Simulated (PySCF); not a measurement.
# Lr⁸¹⁺: ionisation energy

Lr⁸¹⁺ [Ar] 3d4 [3d3/2^4, M_J = 0] → Lr⁸²⁺ [Ar] 3d3 [3d3/2^3, M_J = 3/2], as a difference of total energies. All numbers are calculated (PySCF 2.14, the two-component X2C-1e Hamiltonian, in an uncontracted even-tempered set (14 s from 34 bohr⁻², ratio 2.8; 13 p from 44 bohr⁻², ratio 2.8; 8 d from 44 bohr⁻², ratio 2.8; 3 f from 140 bohr⁻², ratio 3)). Correlated levels: [Ne] frozen; the 68 highest virtual spinors dropped. "Screened" scales the spin-orbit matrix elements by Boettger's factors to mimic the two-electron term; Breit and QED terms are absent.

```csv
method,ionisation energy (eV)
GHF (spin-free),11297.3
GMP2 (spin-free),11297.4
GHF (screened spin-orbit),11487.2
GMP2 (screened spin-orbit),11488.2
```

Breit and QED terms and the two-electron picture change are absent.

The spin-free rows relax to the high-spin LS determinant and lack the spin-orbit shift.

The labels give the starting determinants; with spin-orbit coupling the two ends relaxed to ⟨J²⟩ = 0.00, ⟨L²⟩ = 2.68, ⟨S²⟩ = 2.68 and ⟨J²⟩ = 3.75, ⟨L²⟩ = 7.59, ⟨S²⟩ = 2.25.

For comparison: 11470 ± 160 eV (theoretical estimate listed by NIST; NIST Atomic Spectra Database, ionization energies).
